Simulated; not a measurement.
Es68+, 31 electrons, occupied as [Ar] 3d10 4s1 4p1 4f1 (not the ground configuration). All-electron calculation, Dirac Kohn-Sham, PBE, spin-unpolarised, spherical densities, point nucleus; open shells fill j = l - 1/2 first. Program: a radial shooting solver on a logarithmic mesh with Libxc functionals.

Spin-orbit splittings of the eigenvalues, e(l+1/2) - e(l-1/2), with zeta = 2 splitting/(2l+1) and mean radii in bohr:

shell,occ.,splitting (eV),zeta (eV),<r> j=l-1/2,<r> j=l+1/2
2p,6,5587,3725,0.04013,0.05131
3p,6,1369,912.6,0.1205,0.1392
3d,10,270.1,108.0,0.1191,0.1245
4p,1,484.7,323.1,0.2497,0.2759
4f,1,32.83,9.379,0.2389,0.2420

Run time: the calculation behind this took 0.09 s on one thread of Arm Neoverse V2. The host was shared with other jobs, which can slow a run.
